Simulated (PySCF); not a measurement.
Job file and geometry (Å, from GFN2-xTB) of an NMR shielding run on SMILES F[C@@H]1OC[C@H](C(F)(F)F)O1, C4H4F4O2, GIAO PBE0/pcSseg-1 NMR shielding, non-relativistic, gas phase (PySCF 2.14.0, density-fitted response routines); density fitting, a coarse starting grid and PySCF grid level 2 are the driver's defaults:

```
$ OMP_NUM_THREADS=1 python probes_run.py task.json out

{"job": {"kind": "nmr", "xc": "PBE0", "basis": "pcSseg-1"}, "charge": 0, "multiplicity": 1}
F      2.066648    -0.515810    -0.811641
C      1.713019     0.465968     0.090102
O      1.372028    -0.100939     1.278065
C      0.017803    -0.500113     1.143764
C     -0.535353     0.505639     0.107703
C     -1.326678    -0.191212    -1.008057
F     -1.763204     0.671500    -1.924282
F     -0.638295    -1.137950    -1.638461
F     -2.413946    -0.786366    -0.482173
O      0.619900     1.148168    -0.393819
H      2.580212     1.127273     0.185953
H     -0.456360    -0.425903     2.120881
H     -0.042656    -1.527785     0.767443
H     -1.193797     1.267058     0.542357
```

**Question.** Write the output of this run.

**Answer.** 
```
coarse grid: 13344 points
cycle   1  E = -703.5443072063  dE =  1.937e+00  |g| = 1.204e+00  |ddm| = 3.327e+00
cycle   2  E = -703.2914555147  dE =  2.529e-01  |g| = 1.776e+00  |ddm| = 1.536e+00
cycle   3  E = -703.7831360952  dE = -4.917e-01  |g| = 7.110e-02  |ddm| = 9.549e-01
cycle   4  E = -703.7836890522  dE = -5.530e-04  |g| = 4.594e-02  |ddm| = 6.678e-02
cycle   5  E = -703.7840494881  dE = -3.604e-04  |g| = 9.659e-03  |ddm| = 3.068e-02
cycle   6  E = -703.7840621749  dE = -1.269e-05  |g| = 2.975e-03  |ddm| = 6.126e-03
cycle   7  E = -703.7840635812  dE = -1.406e-06  |g| = 5.117e-04  |ddm| = 1.977e-03
final grid: 135152 points
cycle   8  E = -703.8901827938  dE = -4.902e-05  |g| = 1.318e-02  |ddm| = 2.689e-02
cycle   9  E = -703.8901529973  dE =  2.980e-05  |g| = 1.885e-02  |ddm| = 1.709e-02
cycle  10  E = -703.8902124436  dE = -5.945e-05  |g| = 8.370e-04  |ddm| = 1.031e-02
cycle  11  E = -703.8902125543  dE = -1.108e-07  |g| = 3.986e-04  |ddm| = 8.247e-04
cycle  12  E = -703.8902125781  dE = -2.376e-08  |g| = 9.565e-05  |ddm| = 2.508e-04
cycle  13  E = -703.8902125794  dE = -1.270e-09  |g| = 2.315e-05  |ddm| = 6.355e-05
cycle  14  E = -703.8902125794  dE = -8.868e-11  |g| = 5.145e-06  |ddm| = 1.858e-05
converged SCF energy = -703.8902125794

GIAO shielding tensors (ppm)
atom      isotropic    diamagn.    paramagn.     s11        s22        s33       span
  0 F      265.303     475.333    -210.030    160.613    276.572    358.726    198.113
  1 C       62.378     238.336    -175.958     37.975     73.233     75.927     37.952
  2 O      221.585     395.661    -174.076    144.844    205.612    314.299    169.456
  3 C      119.806     248.326    -128.519     82.438    108.604    168.377     85.940
  4 C      108.449     250.226    -141.777     80.907    102.371    142.070     61.162
  5 C       54.553     242.326    -187.774     50.896     53.437     59.325      8.429
  6 F      258.931     471.017    -212.086    176.006    260.771    340.017    164.011
  7 F      272.234     474.528    -202.295    198.894    277.127    340.679    141.785
  8 F      261.742     472.830    -211.089    176.653    261.643    346.929    170.275
  9 O      209.559     397.134    -187.575    129.446    206.269    292.961    163.516
 10 H       25.169      26.129      -0.959     21.390     22.849     31.268      9.878
 11 H       27.278      29.056      -1.778     22.824     26.183     32.826     10.002
 12 H       27.243      30.065      -2.822     23.355     26.988     31.387      8.031
 13 H       27.116      29.857      -2.741     23.813     25.449     32.087      8.273
```

**Question.** Turn these shieldings into chemical shifts. δ = σ(ref) − σ, references computed at the same level: ¹⁹F (σ = 170.95 ppm) against CFCl3; ¹³C (σ = 186.93 ppm), ¹H (σ = 31.72 ppm) against TMS; ¹⁷O (σ = 336.08 ppm) against H2O.

**Answer.** Averaging equivalent atoms: F 6/7/8: -93.4; F 0: -94.4; C 5: 132.4; C 1: 124.5; C 4: 78.5; C 3: 67.1; O 9: 126.5; O 2: 114.5; H 10: 6.55; H 13: 4.60; H 12: 4.47; H 11: 4.44 ppm. Unscaled 19F shifts against computed CFCl3 carry errors that often reach 10 to 50 ppm. Experimental scales use liquid or dissolved standards, which lie at an offset from isolated H2O (liquid H2O: subtract about 36 ppm).

Size and cost of the density-fitted run: 190 basis functions, 51 s wall time on 1 thread of an Arm Neoverse N1, shared host; peak memory 0.97 GiB.
